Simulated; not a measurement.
Results of a calculation; reference values are marked as such.
Ionisation ladder of gadolinium, from Gd XII to Gd XV. Each ion is in the ground configuration listed by NIST, and IE = E(next ion) - E(this ion). Level of theory: scalar-relativistic Kohn-Sham, SCAN, spin-unpolarised, spherical densities, finite nucleus; meta-GGA in the generalised Kohn-Sham scheme; Fermi nuclear charge, rms radius 5.1569 fm (a radial shooting solver on a logarithmic mesh with Libxc functionals).

| species | configuration | E (hartree) | IE, Delta-SCF (eV) | -e(HOMO) (eV) | HOMO | IE, NIST (eV) | kind | error (eV) |
|---|---|---|---|---|---|---|---|---|
| Gd XII | [Kr] 4d10 4f5 5s2 | -11237.5656 | 203.38 | 188.85 | 4f | 213 | theory | -9.6 |
| Gd XIII | [Kr] 4d10 4f4 5s2 | -11230.0915 | 254.98 | 218.13 | 4f | 246 | theory | +9.0 |
| Gd XIV | [Kr] 4d10 4f5 | -11220.7212 | 243.26 | 233.21 | 4f | 268 | theory | -24.7 |
| Gd XV | [Kr] 4d10 4f2 5s2 | -11211.7816 | 285.29 | 280.29 | 5s | 288 | theory | -2.7 |

Reference values: NIST Atomic Spectra Database (exp. = measured, semi-emp. = semi-empirical, theory = theoretical value adopted there). The ionisation energy per charge of the ion left behind rises most, in proportion, at Gd XIII ([Kr] 4d10 4f4 5s2), from 16.949 to 19.614 eV. Spin polarisation and multiplet splitting are left out, so open shells lie too high by an amount that depends on their filling. Spin-orbit splitting is averaged out at the scalar-relativistic level. Where the value falls from one ion to the next, the NIST configurations are not the lowest of this model.

Beside tabulated values, note that spin-unpolarised runs miss the spin-polarisation part of the exchange energy of open shells.

Timing: 5 timed runs behind this needed 0.09 to 2.7 s of wall time each (median 0.1 s), on one thread (processor not recorded).
